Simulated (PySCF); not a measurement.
C$_{5}$H$_{5}$ (the σ radical cyclopenta-1,3-dien-2-yl, not cyclopentadienyl), doublet (typed; the unrestricted solution is spin-contaminated), at a GFN2-xTB geometry; MP2/STO-3G (PySCF).

Starting point, a job that works:

PySCF was given this input:
```python
from pyscf import gto, scf, mp

mol = gto.M(
    atom='''
C 
C  1 1.323795
C  2 1.512175 1 106.972987
C  3 1.499696 2 102.805203 1 -0.000000
C  4 1.341620 3 109.988678 2 0.000000
H  2 1.071758 1 129.726553 5 180.000000
H  3 1.091645 4 111.892636 5 -119.378322
H  3 1.091645 7 107.910526 4 123.517339
H  4 1.075273 5 127.195217 1 -180.000000
H  5 1.073887 4 127.796660 9 0.000000
''',
    basis='sto-3g',
    spin=1,
    verbose=4,
)

mf = scf.UHF(mol)
mf.kernel()

pt = mp.MP2(mf)
pt.kernel()
print('E(MP2) = %.10f' % pt.e_tot)
```

It converges to -190.04799 Eh. The UHF solution beneath it (-189.79561 Eh) is not the lowest one, as the SCF passes through -189.79591 Eh on the way; the doublet values below belong to this higher solution.

Edit:
```diff
 mf = scf.UHF(mol)
-mf.kernel()
+mf.kernel
+print('E =', mf.e_tot)
```

Question: What does the program do after this edit?

Answer: mf.kernel was named but not called. The script prints E = 0, as no SCF has run by then; the correlated step runs the SCF itself and ends at -190.04799 Eh, so the printed SCF energy alone is wrong.

Edit:
```diff
     basis='sto-3g',
-    spin=1,
+    spin=3,
 )
```

Question: What does the program do after this edit?

Answer: The spin was typed as 3, another state of the same parity. The run ends without an error, but with the wrong result: -189.92158 Eh against -190.04799 Eh for the correct input (79.3 kcal/mol). Signs: electrons (alpha, beta) 19, 16 in place of 18, 17; <S^2> 3.77 in place of 1.02; MP2 correlation energy -0.2342 Eh in place of -0.2524 Eh.

Edit:
```diff
 C  2 1.512175 1 106.972987
-C  3 1.499696 2 102.805203 1 -0.000000
+C  3 1.499696 3 102.805203 1 -0.000000
 C  4 1.341620 3 109.988678 2 0.000000
```

Question: Predict the outcome of the edited job.

Answer: Row 4 names one atom for both the bond and the angle. The program stops before any SCF cycle: `numpy.linalg.LinAlgError: A singular matrix detected: slice(s) [0] are singular.`.

Edit:
```diff
 ''',
-    basis='sto-3g',
+    basis='stto-3g',
     spin=1,
```

Question: Predict the outcome of the edited job.

Answer: The basis name is misspelt as stto-3g. The program stops before any SCF cycle: `pyscf.lib.exceptions.BasisNotFoundError: stto-3g`.
